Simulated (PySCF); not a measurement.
CH10GeN2Si

The system: CH10GeN2Si, a small molecule; neutral, singlet. The structure, one conformer, was relaxed in the gas phase by PBE0-D3(BJ)/def2-SVP. No frequency run checks that it is a minimum.

SMILES: [NH2][GeH]([NH2])[CH2][SiH3]

Coordinates in Å:
```
Ge1    -1.091    0.496   -0.141
C2     -0.297   -0.980    0.874
Si3     1.572   -1.068    0.680
N4     -1.050    0.325   -1.960
N5      0.016    1.920    0.174
H6     -2.588    0.665    0.222
H7     -0.753   -1.923    0.527
H8     -0.554   -0.875    1.942
H9      2.094   -2.392    1.150
H10     2.250   -0.002    1.477
H11     1.959   -0.916   -0.757
H12    -1.752   -0.284   -2.367
H13    -0.139    0.107   -2.354
H14     0.195    2.147    1.147
H15    -0.223    2.769   -0.331
```

Shieldings: GIAO PBE0/pcSseg-1. Shifts are against computed references at the same level: C TMS (σ 184.4 ppm), H TMS (σ 31.27 ppm), Si TMS (σ 352.0 ppm). Core levels by delta-SCF with SCAN, pcX-2 on the ionised atom and pcseg-1 elsewhere, spin-free X2C (2p3/2 is the spin-free 2p value less a third of a first-order spin-orbit splitting); from the vacuum level, for chosen atoms.

Task: Give the shieldings and core levels atom by atom.

Result: 
| atoms | bonded to | σ (ppm) | δ (ppm) | core level (eV) |
| --- | --- | --- | --- | --- |
| Ge1 | 1 C + 2 N + 1 H | 1303.3 | - | - |
| C2 | 1 Ge + 1 Si + 2 H | 188.9 | -4.5 | 1s 289.70 |
| Si3 | 1 C + 3 H | 423.7 | -71.7 | 2p3/2 106.39 |
| N4 | 1 Ge + 2 H | 254.2 | - | 1s 404.23 |
| N5 | 1 Ge + 2 H | 248.6 | - | 1s 404.21 |
| H6 | 1 Ge | 25.80 | 5.47 | - |
| H7 | 1 C | 31.55 | -0.28 | - |
| H8 | 1 C | 31.14 | 0.13 | - |
| H9 H10 H11 | 1 Si | 27.27 | 4.00 | - |
| H12 | 1 N | 31.67 | -0.41 | - |
| H13 | 1 N | 30.96 | 0.31 | - |
| H14 | 1 N | 31.64 | -0.38 | - |
| H15 | 1 N | 31.30 | -0.03 | - |

Values are those of this one static structure, with the three H of a rotating XH3 group averaged; atoms that internal rotation interchanges would show their mean in an NMR spectrum.

Task: By CAM-B3LYP/def2-SVPD (TDDFT singlets, Tamm-Dancoff triplets, ionisation by delta-SCF), where does absorption start, and what does vertical ionisation take?

Result: The lowest singlet lies at 6.47 eV (f 0.038), the strongest of the first 6 at 7.62 eV (f 0.054), the lowest triplet at 6.08 eV; vertical ionisation takes 9.40 eV.

Shieldings and excitations lack spin-orbit coupling, which matters at and next to atoms heavier than Zn.

The 3 runs behind this took 3.3 min in all, one thread each of Arm Neoverse V2 on a shared host, launched as `OMP_NUM_THREADS=1 python cluster_run.py task.json out`.
